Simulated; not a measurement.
Reactions of H7OPSi2 (`O[SiH2][SiH2]P`).

Isolated molecules relaxed with PBE0-D4/def2-TZVP; ΔE leaves out vibrations. CCSD(T)/CBS is the MP2 limit (def2-TZVPP, def2-QZVPP) plus CCSD(T) − MP2 in def2-TZVPP, frozen cores. This one scheme is used for every species. Double bonds are as drawn, so ΔE can hold a change between cis and trans. One conformer a species, not always the lowest.

Task: Order these by ΔE at CCSD(T)/CBS, lowest first. (Best estimate.)
A. `O[SiH2][SiH2]P` + H–F → `O[SiH2][SiH2]F` + PH₃
B. `O[SiH2][SiH2]P` + CH₃NH₂ → `CNP` + `O[SiH2][SiH3]`
C. `O[SiH2][SiH2]P` + `CO/C=C/Cl` → `O[SiH2]/C=C/Cl` + `CO[SiH2]P`
D. `O[SiH2][SiH2]P` + `OBF` → `O[SiH2]OBF` + `[SiH3]P`
E. `O[SiH2][SiH2]P` + `[AlH3]` → `[AlH2][SiH2]P` + `O[SiH3]`
F. `O[SiH2][SiH2]P` + `C[SiH2]F` → `C[SiH](F)P` + `O[SiH2][SiH3]`

Result: C (-39.9 kcal/mol), D (-26.2 kcal/mol), A (-21.7 kcal/mol), E (-2.2 kcal/mol), F (+1.4 kcal/mol), B (+12.0 kcal/mol).

Largest T1 diagnostic: 0.014, for `[AlH2][SiH2]P`.

Wall times of runs on species here: PBE0-D4/def2-TZVP vibrational analysis (13 runs), 1.2 s to 2.9 min each. They ran on 2 threads of various AMD EPYC, Arm Neoverse and Intel Xeon processors (where recorded). Some shared hosts; development build.
